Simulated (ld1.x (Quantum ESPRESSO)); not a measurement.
# Scattering properties, PAW potential for Cd

- Element: Cd (Z = 48)
- Generator: ld1.x (Quantum ESPRESSO) 7.5
- Type: PAW
- Functional: PBE
- Relativity: fully relativistic
- Frozen core: [Ar] 3d10
- Valence charge: 20
- Reference configuration: 4s2 4p6 4d9 5s0 5p0 (charge +3)
- Partial waves: 4s (bound): rcut 1.25, rcutus 1.35 bohr; 5s (bound, empty): rcut 1.25, rcutus 1.35 bohr; 4p (bound): rcut 1.30, rcutus 1.40 bohr; 5p (bound, empty): rcut 1.30, rcutus 1.40 bohr; 4d (bound): rcut 1.05, rcutus 1.35 bohr; 4d channel at -2.7 Ry: rcut 1.05, rcutus 1.35 bohr
- Local potential: all-electron potential smoothed inside 1.20 bohr (lloc = -1)
- Core correction: Bessel-smoothed model core inside 0.80 bohr
- Augmentation charge: PSQ, inside the norm-conserving radii

Open shells are filled in proportion to 2j + 1 (rel_dist='average').

The phase is arctan(r·u′/u) with u = r·R(r), unwrapped; energies in Ry, scanned from -12 to 5 Ry. A pole is an energy at which the radial function vanishes at the test radius. The pseudo phase is shifted by a multiple of π to meet the all-electron one at the reference energy, and phase errors are pseudo minus all-electron; the curves can meet again beyond the range given. Levels narrower than the energy grid can be missing from the lists of poles.

Q: For each channel, where are the poles, and over which energies does the pseudopotential scatter like the atom?

A:

```tsv
channel	radius (bohr)	reference energy (Ry)	poles, all-electron	poles, pseudo	unbroken range about the reference energy with phases within 0.05 rad	phase error 1 Ry above the reference energy (rad)
s	1.54	-2.37	-9.66	-9.65	below 0.1	+0.003
p1/2	1.54	-1.81	-6.79	-6.79	the whole range	+0.000
p3/2	1.54	-1.76	-6.21	-6.21	the whole range	+0.000
d3/2	1.54	-3.40	-1.30	-1.30	below 4.0	-0.000
d5/2	1.54	-3.34	-1.18	-1.18	below 4.2	-0.000
```

The ghost test of this file was not conclusive.

Phases in the s channel:

| E (Ry) | all-electron | pseudo |
| --- | --- | --- |
| -12.00 | 1.106 | 1.117 |
| -11.76 | 1.030 | 1.043 |
| -11.52 | 0.902 | 0.918 |
| -11.28 | 0.652 | 0.673 |
| -11.04 | 0.107 | 0.130 |
| -10.80 | -0.676 | -0.667 |
| -10.56 | -1.138 | -1.138 |
| -10.32 | -1.351 | -1.351 |
| -10.08 | -1.465 | -1.464 |
| -9.84 | -1.535 | -1.533 |
| -9.60 | -1.582 | -1.580 |
| -9.36 | -1.617 | -1.615 |
| -9.12 | -1.644 | -1.641 |
| -8.88 | -1.665 | -1.663 |
| -8.64 | -1.683 | -1.681 |
| -8.40 | -1.699 | -1.696 |
| -8.16 | -1.713 | -1.710 |
| -7.92 | -1.726 | -1.722 |
| -7.68 | -1.737 | -1.734 |
| -7.44 | -1.748 | -1.745 |
| -7.20 | -1.758 | -1.755 |
| -6.96 | -1.769 | -1.765 |
| -6.72 | -1.778 | -1.775 |
| -6.48 | -1.788 | -1.785 |
| -6.24 | -1.798 | -1.795 |
| -6.00 | -1.808 | -1.804 |
| -5.76 | -1.818 | -1.815 |
| -5.52 | -1.828 | -1.825 |
| -5.28 | -1.839 | -1.836 |
| -5.04 | -1.849 | -1.847 |
| -4.80 | -1.861 | -1.859 |
| -4.56 | -1.873 | -1.871 |
| -4.32 | -1.886 | -1.884 |
| -4.08 | -1.899 | -1.898 |
| -3.84 | -1.914 | -1.913 |
| -3.60 | -1.930 | -1.929 |
| -3.36 | -1.947 | -1.946 |
| -3.12 | -1.966 | -1.965 |
| -2.88 | -1.986 | -1.986 |
| -2.64 | -2.008 | -2.008 |
| -2.40 | -2.033 | -2.033 |
| -2.16 | -2.061 | -2.061 |
| -1.92 | -2.092 | -2.092 |
| -1.68 | -2.128 | -2.127 |
| -1.44 | -2.169 | -2.166 |
| -1.20 | -2.215 | -2.211 |
| -0.96 | -2.270 | -2.262 |
| -0.72 | -2.333 | -2.321 |
| -0.48 | -2.407 | -2.388 |
| -0.24 | -2.495 | -2.466 |
| 0.00 | -2.598 | -2.555 |
| 0.24 | -2.718 | -2.657 |
| 0.48 | -2.856 | -2.772 |
| 0.72 | -3.010 | -2.898 |
| 0.96 | -3.175 | -3.034 |
| 1.20 | -3.343 | -3.176 |
| 1.44 | -3.504 | -3.316 |
| 1.68 | -3.652 | -3.451 |
| 1.92 | -3.783 | -3.576 |
| 2.16 | -3.895 | -3.688 |
| 2.40 | -3.991 | -3.788 |
| 2.64 | -4.073 | -3.875 |
| 2.88 | -4.142 | -3.950 |
| 3.12 | -4.201 | -4.016 |
| 3.36 | -4.252 | -4.073 |
| 3.60 | -4.296 | -4.122 |
| 3.84 | -4.334 | -4.165 |
| 4.08 | -4.367 | -4.204 |
| 4.32 | -4.397 | -4.237 |
| 4.56 | -4.423 | -4.267 |
| 4.80 | -4.446 | -4.293 |

The calculation behind this took 2.2 s of wall time on one thread (processor not recorded).
